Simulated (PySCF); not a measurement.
**Unknowns**

PySCF 2.14.0 with density-fitted response routines calculation with coordinates at the GFN2-xTB level and shieldings: GIAO PBE0/pcSseg-1; one averaged value for each set of equivalent atoms, no solvent model, a single conformation, non-relativistic Hamiltonian.

Shifts are taken against calculated references (same method and geometry level): TMS for $^{1}$H (31.72 ppm) and $^{13}$C (186.93 ppm). Where no couplings were computed, multiplicities follow the n + 1 count of equivalent neighbours, and m marks all less simple cases (inequivalent or close neighbours, rings, F or P nearby). Shifts are as computed. Against solution values, carbons near 30 ppm lie about +3 ppm off and those near 130 ppm about +5 ppm. Of 1211 compounds with measured shifts, 218 miss one by over three times the rms of a fit or turn the order of signals round; such compounds aren't used in these exercises.

(1) C$_{8}$H$_{8}$O. $^{1}$H NMR (500 MHz, computed): δ 7.56 (m, 2H), 7.52 (m, 2H), 5.53 (s, 4H). $^{13}$C{$^{1}$H} NMR (computed): δ 146.3 (C), 132.5 (CH), 126.2 (CH), 79.3 (CH2). Give a structure.

(2) C$_{8}$H$_{8}$O. $^{1}$H NMR (300 MHz, computed): δ 7.14 (m, 1H), 7.11 (m, 1H), 7.09 (m, 1H), 7.07 (m, 1H), 6.94 (m, 1H), 2.37 (s, 3H). $^{13}$C{$^{1}$H} NMR (computed): δ 188.1 (C), 152.8 (CH), 152.5 (C), 151.8 (CH), 142.3 (CH), 140.3 (CH), 139.0 (CH), 30.3 (CH3). Give a structure.

(3) C$_{8}$H$_{8}$O. $^{1}$H NMR (400 MHz, computed): δ 10.18 (s, 1H), 8.37 (d, 1H), 7.78 (m, 1H), 7.74 (m, 1H), 7.70 (s, 1H), 2.63 (s, 3H). $^{13}$C{$^{1}$H} NMR (computed): δ 196.1 (CH), 144.2 (C), 141.0 (C), 140.8 (CH), 140.1 (CH), 134.6 (CH), 131.3 (CH), 24.0 (CH3). What is it?

## Answers

(1) phthalan. Rings plus π bonds: 5 (2 rings in the answer). 4 carbon signals for 8 carbons: some carbons are equivalent by symmetry or fast rotation. Carbon types of the structure: 2 × C, 4 × CH, 2 × CH2, which accounts for all hydrogens. δC 146.3: substituted aromatic carbon. δC 132.5, 126.2: aromatic CH; the aromatic region. δC 79.3: sp3 CH2 bonded to O, on an aromatic ring; the inductive effect lowers its shielding. δH 7.56, 7.52: hydrogen on an aromatic CH; it sits in the deshielding region of the aromatic ring current.

The shifts were computed for this structure.

(2) `Cc1cccc(=O)cc1`. Rings plus π bonds: 5 (1 ring in the answer). 8 carbon signals for 8 carbons: no two carbons are equivalent. Carbon types of the structure: 2 × C, 5 × CH, 1 × CH3, which accounts for all hydrogens. δC 188.1: ring carbonyl carbon. δC 152.8, 151.8, 142.3, 140.3, 139.0: unsaturated ring CH. δC 152.5: unsaturated ring carbon. δC 30.3: methyl carbon on an unsaturated ring; aliphatic region, no heteroatom directly attached.

This is the structure that produced the data.

(3) 3-methylbenzaldehyde (SMILES Cc1cccc(C=O)c1). The formula gives 5 degrees of unsaturation (1 ring in the answer). 8 carbon signals for 8 carbons: no two carbons are equivalent. Carbon types of the structure: 2 × C, 5 × CH, 1 × CH3, which accounts for all hydrogens. δC 196.1: aldehyde carbonyl carbon; low-lying n→π* states of the double bond to the heteroatom give a large paramagnetic term (-253 ppm). δC 144.2, 141.0: substituted aromatic carbon. δC 140.8, 140.1, 134.6, 131.3: aromatic CH. δH 10.18: hydrogen on an aldehyde carbonyl carbon; deshielded by the polar, anisotropic C=O bond.

This is the structure that produced the data.

Timing: 3 timed runs behind this (PBE0/pcSseg-1 NMR shielding; inputs of 17 atoms) took 20 s to 2.8 min of wall time each, on one thread of Intel Xeon 6975P-C or Intel Xeon at 2.5 GHz (where recorded). Some hosts were shared, so the times are rough.
